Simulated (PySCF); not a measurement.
Al2(mu-Br)2(Me)4 (C₄H₁₂Al₂Br₂), SMILES [CH3][Al]([CH3])[Br].[CH3][Al]([CH3])[Br] (of the two monomers; the molecule is their bridged dimer), neutral, multiplicity 1.

Geometry optimised at PBE-D3(BJ)/def2-SVP. The isomer is the one that the SMILES or the coordinates give; other isomers of the formula were not compared.

Computed with PySCF 2.14.0 with TDA-PBE/def2-SVP.

Vertical excitations. Isolated molecule, no solvent. State labels are in the subgroup C2v.

```tsv
state	symmetry	energy (eV)	λ (nm)	f	main pairs
S1	B1	5.79	214	0.000	HOMO→LUMO 100 %
S2	A2	6.14	202	0.000	HOMO−1→LUMO 100 %
S3	B2	6.15	201	0.000	HOMO→LUMO+1 94 %
S4	A1	6.27	198	0.068	HOMO→LUMO+2 82 %, HOMO−1→LUMO+1 14 %
S5	A1	6.56	189	0.057	HOMO−1→LUMO+1 82 %
S6	B2	6.61	188	0.000	HOMO−1→LUMO+2 84 %
T1	B1	5.65	219	0	HOMO→LUMO 100 %
T2	A2	5.96	208	0	HOMO−1→LUMO 99 %
```
Triplets are in the Tamm–Dancoff approximation.
